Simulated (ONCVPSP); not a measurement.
I: ONCV pseudisation with PBE, scalar-relativistic reference atom.

The input file (ONCVPSP 4.0.1):

```
# ATOM AND REFERENCE CONFIGURATION
# atsym  z   nc   nv     iexc    psfile
  I 53.00    9    2        4      upf
#
#   n    l    f
    1    0    2.00
    2    0    2.00
    2    1    6.00
    3    0    2.00
    3    1    6.00
    3    2   10.00
    4    0    2.00
    4    1    6.00
    4    2   10.00
    5    0    2.00
    5    1    3.00
#
# PSEUDOPOTENTIAL AND OPTIMIZATION
# lmax
    2
#
#   l,   rc,      ep,       ncon, nbas, qcut
    0    1.35    0.00    4    8    6.20
    1    1.60    0.00    4    9    4.20
    2    1.25    0.29    3    7    8.50
#
# LOCAL POTENTIAL
# lloc, lpopt,  rc(5),   dvloc0
    4    5    1.25    3.00
#
# VANDERBILT-KLEINMAN-BYLANDER PROJECTORs
# l, nproj, debl
    0    2    2.70
    1    2    1.00
    2    2    3.90
#
# MODEL CORE CHARGE
# icmod, fcfact, rcfact
    0    0.00    0.00
#
# LOG DERIVATIVE ANALYSIS
# epsh1, epsh2, depsh
   -3.00    5.00    0.02
#
# OUTPUT GRID
# rlmax, drl
    6.00    0.01
#
# TEST CONFIGURATIONS
# ncnf
    4
# nvcnf
#   n    l    f
    2
    5    0    2.00
    5    1    5.00
#
    2
    5    0    2.00
    5    1    4.00
#
    2
    5    0    2.00
    5    1    2.00
#
    2
    5    0    2.00
    5    1    1.00
#
```

Command:

```bash
oncvpsp.x < I.dat > I.out
```

The program printed (shortened: citation, most of the input echo, consistency checks and plot data are left out):

```
ONCVPSP  (Optimized Norm-Conservinng Vanderbilt PSeudopotential)
scalar-relativistic version 4.0.1

#   n    l    f        energy (Ha)
    1    0    2.00    -1.2129416E+03
    2    0    2.00    -1.8804228E+02
    2    1    6.00    -1.6884806E+02
    3    0    2.00    -3.8554953E+01
    3    1    6.00    -3.2335621E+01
    3    2   10.00    -2.3024030E+01
    4    0    2.00    -7.3865007E+00
    4    1    6.00    -5.4372052E+00
    4    2   10.00    -2.5939857E+00
    5    0    2.00    -1.3231243E+00
    5    1    3.00    -8.9966770E-01

Reference configufation results
  iterations    21
  all-electron total energy (Ha)   -7.11525846D+03

Begin loop to  construct optimized pseudo wave functions
and semi-local pseudopoentials for all angular momenta

   Wellstate for l =  0  n =  7
     eigenvalue =   1.3769
     asymptotic potential =   1.8769
     half-point radius =  3.2963

Calculating optimized projector #   1

 for l=   0

    Fraction of norm inside rc  0.174442
    Optimizing pswf for qcut=   6.19 a_B^-1,  ecut=  19.14 Ha

optimize: ERROR ps0norm > uunorm, code will stop
```

The run stopped because the continuity conditions at rc already need more norm inside rc than the all-electron wave has, so norm conservation cannot be met.

The run took about 0.3 s on one core of a shared server CPU.
